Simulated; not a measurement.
The gradient vanishes at this geometry of [BH4O3]+ (point group C2v).

```xyz
8

O      1.1732     1.1125     0.0000
B      0.0002     0.5144     0.0000
O     -1.1721     1.1136     0.0000
O     -0.0005    -1.0221     0.0000
H      2.0432     0.7039     0.0000
H     -2.0425     0.7059     0.0000
H     -0.8087    -1.5637     0.0000
H      0.8072    -1.5645     0.0000
```
Charge +1, spin multiplicity 1.

### Question
Is this stationary point a minimum or a saddle point for B3LYP (VWN5)/def2-TZVP, restricted? Give the evidence from the Hessian.

### Answer
First-order saddle, 148i cm⁻¹. Modes (cm⁻¹): 148i, 143, 328, 382, 398, 454, 597, 651, 747, 852, 879, 1184 (the lowest ones). The lowest imaginary mode moves mainly H6, H5, H7, H8. Stepping along it and relaxing lowers the energy by 0.07 kcal/mol: the bonds are kept (that point against this one: another conformation, H–O–B–O torsions 13/16/164° against 0/180°), and the point group is then C2 (minimum). Another start of this set ends 12.5 kcal/mol lower than the final point (same bonds; that end against this one: B–O 1.32/1.50 against 1.32/1.54 Å; sorted bond angles differing by up to 14°; H–O–B–O torsions 0/180° against 13/16/164°; C2v). The C2 minimum is thus only a local one, a higher conformer of the ion.
